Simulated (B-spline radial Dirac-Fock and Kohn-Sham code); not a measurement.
## Isotope-shift constants of Kα1, Bi to Lr

Level of theory: first-order field-shift and mass-shift constants from Dirac-Fock ground and hole states with a Fermi nucleus; the mass shift has no relativistic recoil terms; a radial atomic solver. δE = F·δ⟨r²⟩ + K·δ(1/M); mass constants are not given above Z = 50.

```
  Z  element  F (meV/fm²)  F of K (meV/fm²)  F of L1 (meV/fm²)
 83       Bi        -1860             -1850               -285
 85       At        -2230             -2210               -348
 86       Rn        -2410             -2390               -380
 87       Fr        -2630             -2620               -420
 88       Ra        -2880             -2860               -464
 89       Ac        -3160             -3150               -515
 90       Th        -3430             -3410               -564
 91       Pa        -3780             -3760               -629
 96       Cm        -5890             -5850              -1030
 97       Bk        -6450             -6410              -1150
 98       Cf        -7040             -7000              -1260
 99       Es        -7710             -7670              -1400
100       Fm        -8420             -8370              -1550
101       Md        -9210             -9160              -1710
102       No       -10100            -10000              -1900
103       Lr       -11000            -10900              -2090
```

Values without a named source are computed, but for edge energies of neutral atoms, which are taken from tables.
